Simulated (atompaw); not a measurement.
## Cutoff test, chlorine (Cl), PAW (atompaw)

atompaw 4.2.0.5 input, output lines left out:

```
Cl 17
GGA-PBE scalarrelativistic loggrid 1500 logderivrange -4 5 226
3 3 0 0 0 0
3 1 4
0 0 0
c
c
v
c
v
2
1.20 1.00 1.05 0.78
y
2.3
n
y
1.65
n
y
0.2
y
1.8
n
custom rrkj gramschmidtortho sinc
3 0 troulliermartins
1.20
1.20
1.20
1.10
1.20
0.95
```

The pseudo-atom Hamiltonian at the reference potential is diagonalised in spherical Bessel functions j_l(qr) that vanish at 20 bohr, with q² up to the cutoff. All-electron valence levels (Ry): 3s -2.3589, 3p -1.4278.

**Question.** How do the lowest levels (Ry) of each channel move with the cutoff, and are there ghosts?

**Answer.**

| cutoff (Ry) | s #1 | s #2 | p #1 | d #1 | d #2 | f #1 | f #2 | Σ f·Δε (mRy) |
| --- | --- | --- | --- | --- | --- | --- | --- | --- |
| 8 | -2.2703 | -0.4028 | -1.3415 | -0.2231 | -0.0787 | -0.0453 | 0.0576 | 522.8 |
| 15 | -2.3211 | -0.4092 | -1.4259 | -0.2521 | -0.0862 | -0.0453 | 0.0575 | 83.6 |
| 25 | -2.3554 | -0.4148 | -1.4273 | -0.2776 | -0.0917 | -0.0453 | 0.0575 | 9.5 |
| 35 | -2.3584 | -0.4156 | -1.4276 | -0.2892 | -0.0940 | -0.0453 | 0.0575 | 2.1 |
| 50 | -2.3587 | -0.4156 | -1.4277 | -0.2941 | -0.0949 | -0.0453 | 0.0575 | 1.3 |
| 70 | -2.3589 | -0.4156 | -1.4278 | -0.2948 | -0.0950 | -0.0453 | 0.0575 | 0.4 |
| 400 | -2.3590 | -0.4156 | -1.4278 | -0.2949 | -0.0950 | -0.0453 | 0.0575 | 0.0 |

Result: no extra level below or beside the all-electron valence levels (s, p, d, f tested); 10 mRy is reached at 25 Ry and 1 mRy at 55 Ry.

Timing: the atompaw run behind this took 0.92 s of wall time on one thread (processor not recorded).
